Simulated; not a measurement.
Program: an electronic-structure code. Geometries: PBE0-D4/def2-TZVP. ΔE: electronic, gas phase. CCSD(T)/CBS is the MP2 limit (def2-TZVPP, def2-QZVPP) plus CCSD(T) − MP2 in def2-TZVPP, frozen cores. This one scheme is used for every species. For Ge outer-core shells are correlated without core-valence functions, which leaves a few kJ/mol of doubt a bond. Scalar relativity is left out up to krypton. One conformer a species, not always the lowest.

Reaction (ligand exchange at the Si–C bond): `C=C[SiH](O)O` + `[NH2][GeH3]` → `O[SiH](O)[NH][GeH3]` + `C=C`

`C=C[SiH](O)O`:

```xyz
11

C     0.994   -0.175    1.586
C     0.858    0.513    0.455
Si   -0.605    0.349   -0.665
O    -1.538   -0.818    0.024
O    -0.153   -0.015   -2.204
H     1.866   -0.070    2.226
H     0.232   -0.875    1.915
H     1.651    1.204    0.173
H    -1.369    1.608   -0.829
H    -2.398   -0.979   -0.365
H     0.460   -0.743   -2.315
```

`[NH2][GeH3]`:

Z-matrix (Å, degrees):
```
Ge
N 1 1.843
H 1 1.536 2 106.9
H 1 1.548 2 114.5 3 -120.5
H 1 1.536 2 106.8 3 119.0
H 2 1.011 1 113.7 3 59.1
H 2 1.011 1 113.6 3 -176.9
```

`O[SiH](O)[NH][GeH3]`:

Cartesian coordinates in Å:
```
O -1.742 0.961 -0.426
Si -0.974 -0.475 -0.610
O -1.546 -1.379 0.641
N 0.709 -0.238 -0.580
Ge 1.645 0.811 0.615
H -2.559 0.939 0.075
H -1.292 -1.121 -1.908
H -1.150 -2.241 0.774
H 1.216 -0.503 -1.411
H 2.973 0.105 0.946
H 1.948 2.197 0.017
H 0.773 0.944 1.868
```

`C=C`:

Cartesian coordinates in Å:
```
C -0.563 0.334 0.093
C 0.563 -0.334 -0.093
H -1.528 -0.096 -0.153
H -0.568 1.341 0.498
H 1.528 0.096 0.153
H 0.568 -1.341 -0.498
```

| species | CCSD(T)/CBS(def2) energy (Eh) |
| --- | --- |
| `C=C[SiH](O)O` | -519.23191 |
| `[NH2][GeH3]` | -2133.81884 |
| `O[SiH](O)[NH][GeH3]` | -2574.59912 |
| `C=C` | -78.48111 |

Task: Work out ΔE.

Result: ΔE = (-2574.59912) + (-78.48111) − (-519.23191) − (-2133.81884) = -0.02948 Eh = -77.4 kJ/mol.

Largest T1 diagnostic among the species: 0.012.

The D4 term adds −3.5 kJ/mol with B3LYP and −2.0 kJ/mol with PBE0; it sums over pairs of atoms, weighted by their polarisabilities, and B3LYP, whose exchange is more repulsive, gets the larger term. In def2-TZVPP, CCSD(T) changes the Hartree–Fock value by +6.8 kJ/mol (the triples alone add +1.5 kJ/mol) and MP2 changes it by +6.4 kJ/mol.

B3LYP here is the variant with VWN-RPA as its local correlation; programs differ in this.

Wall times of runs on species here (6 to 12 atoms): PBE0-D4/def2-TZVPP single point (4 runs), 0.5 to 2.6 s each on 2 to 4 threads, plus one NVIDIA H100 GPU for one of the runs; MP2/def2-QZVPP single point (3 runs), 4.8 to 20 s each on 2 to 4 threads, plus one NVIDIA H100 GPU for one of the runs; CCSD(T)/def2-TZVPP single point (4 runs), 2.7 s to 2.3 min each on 2 to 4 threads, plus one NVIDIA H100 GPU for one of the runs; PBE0-D4/def2-TZVP vibrational analysis (3 runs), 12 s to 2.1 min each on 2 to 4 threads. They ran on AMD EPYC 7R13 or Arm Neoverse V2 (where recorded). Some hosts and some GPUs were shared, and the program was a development build.
